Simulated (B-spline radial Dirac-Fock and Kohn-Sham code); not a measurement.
# Auger decay of the M5 hole in Lv

System: neutral livermorium in the configuration [Rn] 5f14 6d10 7s2 7p4 (predicted ground configuration).

The computed values come from a B-spline atomic structure program: independent-particle radiative and Coulomb Auger rates from relativistic LDA hole-state orbitals, with Dirac-Fock energies. Kinetic energies are configuration averages from the vacuum level; the two-hole energies are estimated from single-hole states.

```
transition  kinetic energy (eV)  width (meV)  share (%)
   M5-N1N5               1482.9          183        3.0
   M5-N3N5               2689.4          215        3.5
   M5-N4N5               3097.3          318        5.1
   M5-N5N5               3243.9          337        5.4
   M5-N4N7               3679.7          194        3.1
   M5-N5N6               3783.5          319        5.1
   M5-N5N7               3829.2          512        8.2
   M5-N6N7               4364.7          967       15.6
   M5-N7N7               4408.8          648       10.4
   M5-N7O7               5491.9          204        3.3
```

The listed channels hold 63 % of the non-radiative rate. Summed by principal shells, of 6.21 eV in all: MNN 69.9 %, MNO 25.1 %, MNP 2.3 %, MOO 2.2 %, MOP 0.4 %.
